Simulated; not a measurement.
Reactions of CH$_{3}$F$_{3}$OSi (`OC(F)[SiH](F)F`).

Gas-phase electronic energies from the program, PBE0-D4/def2-TZVP geometries. CBS: MP2 limit from def2 TZ/QZ plus the TZ coupled-cluster correction, frozen cores. This one scheme is used for every species. Functionals use def2-TZVPP. One conformer a species, not always the lowest.

| reaction | CCSD(T)/CBS(def2) (eV) |
| --- | --- |
| `OC(F)[SiH](F)F` + `O[SiH2]S` → `F[SiH](F)O[SiH2]S` + `OCF` | -1.73 |
| `OC(F)[SiH](F)F` + `CN[SiH2]O` → `CN([SiH2]O)[SiH](F)F` + `OCF` | -1.21 |
| `OC(F)[SiH](F)F` + `O[SiH2]O[SiH2]S` → `O[SiH2]O[SiH](F)F` + `OC(F)[SiH2]S` | -0.32 |
| `OC(F)[SiH](F)F` → `[CH]F` + `O[SiH](F)F` | 2.07 |
| `OC(F)[SiH](F)F` → `FC(F)(F)O[SiH3]` | ? |
| `OC(F)[SiH](F)F` → `F[Si]F` + `OCF` | ? |
| `OC(F)[SiH](F)F` + `O[SiH2]O` → `O[SiH2]OC(O)F` + `F[SiH2]F` | ? |
| `OC(F)[SiH](F)F` + H₂ → `FC[SiH](F)F` + H₂O | -0.82 |
| `OC(F)[SiH](F)F` + `[SiH3]S` → `OC(F)S[SiH3]` + `F[SiH2]F` | 0.13 |
| `OC(F)[SiH](F)F` + H₂O → `O[C@@H](F)[Si@H](O)F` + H–F | 0.37 |

Task: Fill in the missing values. (An estimate is asked.)

Result: Computed: `OC(F)[SiH](F)F` → `FC(F)(F)O[SiH3]`: +2.36 eV; `OC(F)[SiH](F)F` → `F[Si]F` + `OCF`: +1.18 eV; `OC(F)[SiH](F)F` + `O[SiH2]O` → `O[SiH2]OC(O)F` + `F[SiH2]F`: -0.03 eV.

Largest T1 diagnostic: 0.018, for `[CH]F`.

Wall-clock times of runs on species here: CCSD(T)/def2-TZVPP single point (23 runs), 0.1 s to 6.5 min each. They ran on 2 to 4 threads of various AMD EPYC, Arm Neoverse and Intel Xeon processors (where recorded), plus one NVIDIA H100 GPU for one of the runs. Some shared hosts and GPUs; development build.
